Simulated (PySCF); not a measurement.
**Computed properties of C₃H₇ClOSi, SMILES O=CCC[SiH2]Cl**

C3H7ClOSi, SMILES Cl[SiH2]CCC=O. Geometry optimised at PBE0-D3(BJ)/def2-SVP. This is a generated structure with no PubChem entry under its InChIKey; it may be hypothetical. Other conformers were not sampled. All values are computed for the isolated molecule unless a solvent is named; none is compared with measurement here.

**Structure.** All 33 harmonic modes at PBE0-D3(BJ)/def2-SVP (PySCF) are real, so it is a minimum. With heavy atoms numbered as in [O:1]=[CH:2][CH2:3][CH2:4][SiH2:5][Cl:6], the shortest bond between them is O1–C2 at 1.207 Å and the longest Si5–Cl6 at 2.101 Å.

**Vibrations.** The strongest infrared lines (harmonic, unscaled, degenerate partners summed) lie at 879 cm⁻¹ (228 km/mol, H 80 %, C 13 %), 1859 cm⁻¹ (136 km/mol, C 61 %, O 37 %), 931 cm⁻¹ (135 km/mol, H 93 %). The softest mode is at 68 cm⁻¹ and the zero-point energy is 59.4 kcal/mol.

**Electronic structure.** PBE0/def2-TZVP (PySCF) places the frontier levels at -8.17 and -1.32 eV, a gap of 6.85 eV, and gives a dipole moment of 4.50 D and a mean polarisability of 75.0 bohr³. PBE/def2-TZVP (PySCF) at the same geometry gives -6.64 and -2.53 eV, so its gap is 2.74 eV narrower. An orbital gap is neither the optical nor the fundamental gap.

**Excitations.** TDA-CAM-B3LYP/def2-SVPD (PySCF) has S1 at 4.55 eV (272 nm, f = 0.000, dark); the most intense of the 10 singlets computed lies at 8.38 eV (f = 0.04). T1 (TDA) is at 3.94 eV, 0.61 eV under S1. TDA-PBE/def2-SVPD (PySCF) puts S1 at 4.30 eV. No vertical singlet excitation falls in the visible range (under 3.1 eV).

**NMR.** GIAO shifts at PBE0/pcSseg-1 (PySCF) (non-relativistic, atoms alike by connectivity averaged): ¹³C from 12.3 to 212.8 ppm against TMS; ¹H from 1.2 to 9.9 ppm against TMS; ²⁹Si at -14.1 ppm against TMS. Without spin–orbit terms, shifts of atoms bonded to Cl or Br come out too high.

**Solvation.** SMD-ωB97X/6-31G* (PySCF) gives -3.9 kcal/mol in water, -7.5 kcal/mol in cyclohexanone, -5.8 kcal/mol in toluene (1 M in both phases, gas-phase geometry); of these solvents cyclohexanone holds the molecule best.
